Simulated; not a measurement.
A geometry optimisation was started from the structure below. Zn(Et)(SH) (intended: SMILES C[CH2][Zn][SH]), reference geometry (rough xTB geometry).

```xyz
10

Zn    -0.2871     1.0537     0.9002
C      0.4042    -0.7341     0.1605
C      0.3646    -0.8391    -1.3588
H     -0.1975    -1.5311     0.5939
H      1.4257    -0.8777     0.5075
H      0.9894    -0.0827    -1.8296
H     -0.6500    -0.7339    -1.7424
H      0.7352    -1.8181    -1.6680
S     -1.0511     3.0693     1.7298
H     -1.7334     2.4937     2.7068
```
Charge 0, spin multiplicity 1.

Level of theory: PBE-D3(BJ)/def2-TZVP, restricted as run.

After 25 energy evaluations the energy has fallen by 3.77 kcal/mol and the intended bonds are there. The end point (C1): minimum.

Final geometry:
```xyz
10

Zn    -0.1596     1.0032     0.9740
C      0.4360    -0.6907     0.2029
C      0.3078    -0.7965    -1.3227
H     -0.1440    -1.4866     0.6977
H      1.4818    -0.8370     0.5177
H      0.9019    -0.0296    -1.8407
H     -0.7329    -0.6793    -1.6582
H      0.6572    -1.7769    -1.6868
S     -0.7988     2.9165     1.8218
H     -1.9493     2.3770     2.2942
```

Bonds are judged by distance (1.2 times the sum of covalent radii, 1.32 for bridging hydrogen, 1.5 where pieces are held stiffly; atoms across a flat four-ring of two O, N, S or halogen bridges, and doubly bridged s-block atoms, are not joined).
